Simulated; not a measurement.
Species: As. Configuration: [Ar] 3d10 4s2 4p3. All-electron calculation, scalar-relativistic Kohn-Sham, PBE, spin-polarised, spherical densities, finite nucleus; open shells are filled with parallel spins first; Fermi nuclear charge, rms radius 4.0968 fm. Program: a radial shooting solver on a logarithmic mesh with Libxc functionals.

Local quantities along the radius. ELF = 1/(1 + alpha^2) is the electron localisation function; alpha = (tau - tau_W)/tau_unif compares the Pauli kinetic energy density with that of the uniform gas (summed over spins); -r V(r) is the screened charge that the Kohn-Sham potential of spin up presents (atomic units); r v_xc is r times the local exchange-correlation potential of spin up (hartree bohr). tau is taken from the large components.

r (bohr)    ELF    alpha  -r V(r)   r v_xc
0.002315  1.000  0.01888    32.72  -0.1053
0.003039  1.000  0.01962    32.62  -0.1233
0.00402   1.000  0.02102    32.49  -0.1473
0.005277  0.999  0.02325    32.31  -0.1768
0.006982  0.999  0.02694    32.08  -0.2143
0.009238  0.999  0.03299    31.77  -0.2593
0.01213   0.998  0.04294    31.38  -0.3097
0.01604   0.996  0.06157    30.86  -0.3665
0.02106   0.991  0.09742    30.22  -0.4223
0.02786   0.969   0.1789    29.40  -0.4737
0.03658   0.880   0.3698    28.41  -0.5099
0.04839   0.592   0.8308    27.18  -0.5300
0.06352   0.319    1.462    25.73  -0.5397
0.08405   0.350    1.363    24.00  -0.5997
0.1103    0.621   0.7805    22.12  -0.7446
0.146     0.790   0.5159    19.91  -0.8594
0.1916    0.717   0.6284    17.53  -0.8781
0.2535    0.333    1.416    14.91  -0.8124
0.3354    0.287    1.575    12.21  -0.8495
0.4403    0.643   0.7453    9.686   -1.069
0.5825    0.776   0.5378    7.214   -1.167
0.7646    0.673   0.6963    5.234   -1.085
1.012     0.337    1.402    3.706  -0.9033
1.328     0.211    1.931    2.642  -0.8016
1.757     0.574   0.8622    1.976  -0.9265
2.306     0.814   0.4784    1.451  -0.9576
3.051     0.763   0.5573    1.005  -0.8333
4.005     0.509   0.9815   0.6536  -0.6097
5.3       0.156    2.324   0.4886  -0.4815
6.956     0.017    7.515   0.3508  -0.3502
9.204     0.001    42.68   0.1594  -0.1593

On this mesh the ELF has minima near r = 0.073, 0.29, 1.3 bohr, which separate the shells, and maxima near 0.15 (0.79), 0.58 (0.78), 2.3 (0.81).

Self-consistent cycle (total energy in hartree, residual of the potential): 1: -2259.503816, 3e+00; 2: -2260.486928, 2e+00; 3: -2260.838334, 5e-01; 4: -2260.852517, 1e-01; 5: -2260.853461, 6e-02; 6: -2260.853888, 3e-02; 7: -2260.854020, 5e-04; 8: -2260.854020, 2e-04; 9: -2260.854020, 1e-05; 10: -2260.854020, 1e-05; 11: -2260.854020, 1e-05; 12: -2260.854020, 3e-07; 13: -2260.854020, 3e-08; 14: -2260.854020, 6e-09.

The run behind this took 0.19 s of wall time on one thread of Arm Neoverse V2. The host was shared, so the time is rough.
